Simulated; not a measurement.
Values are calculated unless marked as measured or tabulated.
Q: All-electron atom: the seaborgium ion Sg2+ in [Rn] 5f14 6d3 7s1. Code: a radial shooting solver on a logarithmic mesh with Libxc functionals. Model: Dirac Kohn-Sham, relativistic LDA (MacDonald-Vosko exchange, VWN5 correlation), spin-unpolarised, spherical densities, finite nucleus; open shells fill j = l - 1/2 first; Fermi nuclear charge, rms radius 5.97 fm. Some entries of the table are withheld. Estimate them.

orbital,occ.,eigenvalue (eV),<r^2> (bohr^2)
1s1/2,2,-163699.3,0.0001725
2s1/2,2,-32422.56,0.002474
2p1/2,2,-31492.50,0.001634
2p3/2,4,-23670.33,0.002782
3s1/2,2,-8563.647,0.01616
3p1/2,2,-8122.137,0.01423
3p3/2,4,-6251.709,0.02019
3d3/2,4,(1),0.01485
3d5/2,6,(2),0.01639
4s1/2,2,-2373.923,0.07298
4p1/2,2,-2162.964,0.07130
4p3/2,4,-1641.395,0.09599
4d3/2,4,-1311.654,0.09199
4d5/2,6,-1222.098,0.09924
4f5/2,6,-785.4823,0.08690
4f7/2,8,-759.6582,0.09015
5s1/2,2,-588.6969,(3)
5p1/2,2,(4),0.3033
5p3/2,4,(5),0.4083
5d3/2,4,-221.7307,0.4760
5d5/2,6,-200.7907,0.5167
6s1/2,2,-106.8654,1.320
6p1/2,2,-77.3448,(6)
6p3/2,4,-52.4425,(7)
5f5/2,6,-49.1151,0.8605
5f7/2,8,-45.4040,0.9115
7s1/2,1,-21.7351,(8)
6d3/2,3,-21.1332,4.624
6d5/2,0,-19.4224,5.211
7p1/2,0,-15.6264,11.01
7p3/2,0,-12.5728,15.31
6f5/2,0,-4.6800,37.33
6f7/2,0,-4.6555,37.93

A: 
(1) 3d3/2 eigenvalue (eV): -5564.479
(2) 3d5/2 eigenvalue (eV): -5220.697
(3) 5s1/2 <r^2> (bohr^2): 0.2889
(4) 5p1/2 eigenvalue (eV): -497.6417
(5) 5p3/2 eigenvalue (eV): -354.4914
(6) 6p1/2 <r^2> (bohr^2): 1.576
(7) 6p3/2 <r^2> (bohr^2): 2.327
(8) 7s1/2 <r^2> (bohr^2): 7.995

The run behind this took 0.2 s of wall time on one thread (processor not recorded).
